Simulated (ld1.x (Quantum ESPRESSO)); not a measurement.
**dysprosium: PAW pseudisation with PBEsol, scalar-relativistic reference atom.**

```json
{
  "Element": "Dy (Z = 66)",
  "Generator": "ld1.x (Quantum ESPRESSO) 7.5",
  "Type": "PAW",
  "Functional": "PBEsol",
  "Relativity": "scalar-relativistic",
  "Frozen core": "[Kr] 4d10",
  "Valence charge": "20",
  "Reference configuration": "4f10 5s2 5p6 5d0 6s2 6p0",
  "Partial waves": "5s (bound): rcut 1.90, rcutus 2.25 bohr; 6s (bound): rcut 1.90, rcutus 2.25 bohr; 5p (bound): rcut 2.05, rcutus 2.30 bohr; 6p (bound, empty): rcut 2.05, rcutus 2.30 bohr; 5d (bound, empty): rcut 2.55, rcutus 2.75 bohr; 5d channel at 0.5 Ry: rcut 2.55, rcutus 2.75 bohr; 4f (bound): rcut 0.80, rcutus 1.00 bohr; 4f channel at 1.55 Ry: rcut 0.80, rcutus 1.00 bohr",
  "Local potential": "all-electron potential smoothed inside 1.00 bohr (lloc = -1)",
  "Core correction": "Bessel-smoothed model core, default radius (core density twice the valence density)",
  "Augmentation charge": "GAUSS, radius 0.80 bohr"
}
```

All-electron outer shells of the reference configuration (PBEsol, scalar-relativistic, ld1.x):

```
shell  level (eV)  outermost node (bohr)  outermost maximum (bohr)
   4p     -291.28                   0.28                      0.51
   4d     -152.89                   0.26                      0.53
   5s      -48.96                   0.63                      1.16
   5p      -25.38                   0.67                      1.33
   6s       -3.76                   1.57                      3.48
   4f       -3.15                      –                      0.54
   5d       -1.19                   0.76                      2.11
   6p       -1.14                   1.93                      4.76
```

Results:

* Configuration tests: test run stopped at test 3 of 7 (negative rho)
* Lowest eigenvalue of the overlap operator: -0.32 (p channel); it is negative, so in a basis up to 400 Ry S is not positive definite and the file is unfit for use

The ghost test of this file was not conclusive. Its overlap operator is not positive definite in a basis up to 400 Ry (lowest eigenvalue s -0.09, p -0.32), so the file is unfit for use: the generalised eigenproblem breaks down once the basis is large enough, and its test numbers describe a broken file.

Generation and tests took about 2.5 s on one core of a shared server CPU.
